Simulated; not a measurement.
Coulomb parameter of the 6d shell of the seaborgium ion Sg3+ in the model configuration [Rn] 5f14 6d2 7s1, as a second difference U = [E(n + 0.5) + E(n - 0.5) - 2 E(n)] / (0.5)^2 with all orbitals relaxed. "Bare": the charge of the atom changes with n. "Screened": the 7s shell takes up the change at fixed total charge, which measures U(6d,6d) + U(7s,7s) - 2 U(6d,7s). Calculated with a radial shooting solver on a logarithmic mesh with Libxc functionals: scalar-relativistic Kohn-Sham, PBE, spin-unpolarised, spherical densities, finite nucleus; Fermi nuclear charge, rms radius 5.97 fm (estimated from 0.836 A^(1/3) + 0.57 fm).

[
 {"case": "start", "configuration": "[Rn] 5f14 6d2 7s1", "E - E(n) (eV)": "0.000"},
 {"case": "bare +0.5", "configuration": "[Rn] 5f14 6d2.5 7s1", "E - E(n) (eV)": "-13.912"},
 {"case": "bare -0.5", "configuration": "[Rn] 5f14 6d1.5 7s1", "E - E(n) (eV)": "16.616"},
 {"case": "screened +0.5", "configuration": "[Rn] 5f14 6d2.5 7s0.5", "E - E(n) (eV)": "0.194"},
 {"case": "screened -0.5", "configuration": "[Rn] 5f14 6d1.5 7s1.5", "E - E(n) (eV)": "-0.088"}
]

U(bare) = 10.817 eV, U(screened by 7s) = 0.425 eV, against the Slater integral F0(6d,6d) = 12.614 eV with frozen orbitals.

Time and hardware: 5 timed runs behind this took 0.2 to 0.28 s of wall time each (median 0.26 s), on one thread (processor not recorded).
